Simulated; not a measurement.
All-electron atom: Tm VIII in [Kr] 4d10 4f9 5s2 5p5 (not the ground configuration). All-electron calculation, non-relativistic Kohn-Sham, PBE, spin-polarised, spherical densities, point nucleus; open shells are filled with parallel spins first (spin-orbit coupling, left out, can overturn this in heavy ions); relativity is left out, which matters for an element this heavy. Program: a radial shooting solver on a logarithmic mesh with Libxc functionals.

Unscreened Slater integrals over Kohn-Sham orbitals (hartree). They are taken over the spin-up orbitals.

integral      value
F0(5p,5p)   0.70449
F2(5p,5p)   0.38496
F0(5p,4f)   0.85777
F2(5p,4f)   0.27725
G2(5p,4f)   0.10951
G4(5p,4f)  0.092647
F0(5p,5s)   0.72816
G1(5p,5s)   0.50669
F0(4f,4f)    1.4499
F2(4f,4f)   0.71393
F4(4f,4f)   0.45317
F6(4f,4f)   0.32755
F0(4f,5s)   0.90761
G3(4f,5s)   0.11888
F0(5s,5s)   0.75519

Derived for the open shells (J is the average intra-shell exchange parameter used in DFT+U). 4f: F4/F2 = 0.635, F6/F2 = 0.459, J = (286 F2 + 195 F4 + 250 F6)/6435 = 0.05819 hartree. 5p: J = F2/5 = 0.07699 hartree.

The run behind this took 0.18 s (wall time) on one thread (processor not recorded).
